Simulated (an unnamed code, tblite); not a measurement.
Species of one formula, C4H12Cd2O2 (singlet), each relaxed with PBE-D4/def2-SVP in the unnamed code.

In the def2 sets Cd takes a core potential, while STO-3G treats all electrons; there is no spin–orbit coupling. The xTB rows come from tblite. Correlated methods freeze 6 core orbitals; core or outer-core shells of Cd are correlated, in sets that lack core-valence functions.

Other spin states weren't relaxed.

A:

```xyz
20

C     0.5529   -2.4058   -2.9586
C     1.2133    1.9890   -1.4277
C    -0.6375    2.4306    2.9219
C    -1.1182   -2.0174    1.4691
Cd    0.1997   -1.0883   -1.3269
Cd   -0.3105    1.1173    1.2815
O     0.4684    1.0081   -0.7513
O    -0.6705   -0.9540    0.6670
H    -0.1119   -3.2882   -2.8912
H     1.6060   -2.7475   -2.9411
H     0.3636   -1.8816   -3.9151
H     1.1518    1.8642   -2.5352
H     0.8454    3.0190   -1.2036
H     2.3003    1.9708   -1.1622
H     0.2111    2.3620    3.6299
H    -1.5687    2.1518    3.4516
H    -0.7223    3.4748    2.5647
H    -1.6619   -2.7888    0.8726
H    -1.8265   -1.6696    2.2586
H    -0.2846   -2.5464    1.9961
```

B:

```xyz
20

C    -0.148    3.221    2.144
C     1.293    3.498    2.585
C    -0.334   -2.826   -2.637
C    -0.552   -4.107   -1.825
Cd   -0.369    1.468    0.928
Cd   -0.125   -1.059   -1.439
O    -1.237   -0.402    0.376
O     0.747    0.809   -0.884
H    -0.822    3.112    3.019
H    -0.549    4.063    1.541
H     1.708    2.676    3.206
H     1.365    4.427    3.194
H     1.980    3.626    1.723
H    -1.809   -0.920    0.967
H     0.567   -2.906   -3.279
H    -1.190   -2.635   -3.318
H    -0.676   -4.995   -2.485
H     0.301   -4.328   -1.149
H    -1.461   -4.053   -1.189
H     1.312    1.331   -1.478
```

Q: Estimate their order by electronic energy at ωB97X-V/def2-TZVP, counted from the lowest.

A: B (0.0) < A (71.9), in kJ/mol.

Q: Do the other levels pick the same lowest one?

A: Not GFN1-xTB, HF/STO-3G. Energies above each level's lowest (kJ/mol):

```json
{"level": "GFN1-xTB", "A": "0.0", "B": "4.1"}
{"level": "GFN2-xTB", "A": "25.4", "B": "0.0"}
{"level": "HF/STO-3G", "A": "0.0", "B": "48.7"}
{"level": "HF/def2-TZVP", "A": "59.5", "B": "0.0"}
{"level": "PBE-D4/def2-SVP", "A": "62.0", "B": "0.0"}
{"level": "PBE-D4/def2-TZVP", "A": "77.5", "B": "0.0"}
{"level": "BLYP-D4/def2-TZVP", "A": "66.0", "B": "0.0"}
{"level": "r2SCAN-D4/def2-TZVP", "A": "76.9", "B": "0.0"}
{"level": "r2SCANh-D4/def2-TZVP", "A": "77.7", "B": "0.0"}
{"level": "PBE0-D4/def2-SVP", "A": "63.9", "B": "0.0"}
{"level": "PBE0-D4/def2-TZVP", "A": "78.6", "B": "0.0"}
{"level": "ωB97X-V/def2-TZVP", "A": "71.9", "B": "0.0"}
{"level": "RPA@PBE/def2-TZVP", "A": "62.4", "B": "0.0"}
{"level": "MP2/def2-TZVP", "A": "84.9", "B": "0.0"}
```
Point groups (tolerance 0.1 Å): A not assigned, B not assigned. From def2-SVP to def2-TZVP the PBE0 values move by up to 14.7 kJ/mol, so results in the small set are rough.

Cost: timed runs behind this (inputs of 20 atoms) took (wall time, on Arm Neoverse V1), for example: PBE0-D4/def2-SVP single point in the unnamed code (2 runs), 6 to 6.5 s each on 4 threads; PBE-D4/def2-TZVP single point in the unnamed code (2 runs), 7.5 to 8 s each on 4 threads; r2SCAN-D4/def2-TZVP single point in the unnamed code (2 runs), 14 s each on 4 threads; MP2/def2-TZVP single point in the unnamed code (2 runs), 16 to 17 s each on 4 threads; wB97X-V/def2-TZVP single point in the unnamed code (2 runs), 30 to 31 s each on 4 threads. Each time covers all that its run computed. The hosts were shared with other jobs. The unnamed code was a development build.
